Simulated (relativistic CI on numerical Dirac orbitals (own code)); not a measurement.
## Slater and spin-orbit integrals, Fl XXXVIII

Computed by Dirac-Coulomb-Breit CI, separate exchange-only KLI orbitals for each configuration, QED by a radiative potential, unscaled Slater integrals (own radial code, finite nucleus).

Slater integrals F^k, G^k are unscaled and averaged over j, outside the closed core [Kr] 4d10 4f14; ζ comes from projecting the Hamiltonian with its Breit term on Σ l·s of the shell.

- 5s²5p⁶5d⁹: ζ(5d) = 134310 cm⁻¹; <r>(5d) = 0.5183, <r^2>(5d) = 0.3025 (bohr units).
- 5s²5p⁶5d⁸5f: F^2(5d,5d) = 199410, F^4(5d,5d) = 138170, ζ(5d) = 134550, F^2(5d,5f) = 191530, F^4(5d,5f) = 131350, G^1(5d,5f) = 235480, G^3(5d,5f) = 152410, G^5(5d,5f) = 111970, ζ(5f) = 24958 cm⁻¹; <r>(5d) = 0.5182, <r^2>(5d) = 0.3024, <r>(5f) = 0.545, <r^2>(5f) = 0.337 (bohr units).
- 5s²5p⁵5d¹⁰: ζ(5p) = 1.4519e+06 cm⁻¹; <r>(5p) = 0.4732, <r^2>(5p) = 0.252 (bohr units).

**Question.** Give the Racah parameters of the d shell in 5s²5p⁶5d⁸5f.

**Answer.** B = F²/49 − 5F⁴/441 = 2503 cm⁻¹ and C = 35F⁴/441 = 10966 cm⁻¹.

Averages of the first 10 configurations, taken without configuration mixing, which lowers the lowest level and can move excited configurations by several eV; other configurations of the list can lie among them:

```csv
Configuration,Parity,States,Average energy above the lowest level (eV)
5s²5p⁶5d⁹,even,10,18.2
5s²5p⁶5d⁸5f,odd,630,256.6
5s²5p⁵5d¹⁰,odd,6,321.1
5s²5p⁶5d⁸6s,even,90,295.0
5s²5p⁶5d⁸5g,even,810,486.6
5s²5p⁵5d⁹5f,even,840,557.5
5s5p⁶5d¹⁰,even,2,622.9
5s²5p⁶5d⁷5f6s,odd,3360,534.7
5s²5p⁶5d⁸6p,odd,270,425.8
5s²5p⁵5d⁹5g,odd,1080,787.8
```

Timing: the run behind this took 5.2 s on one thread of AMD EPYC 7R43 (Zen 3). The host was shared, so the time is rough.
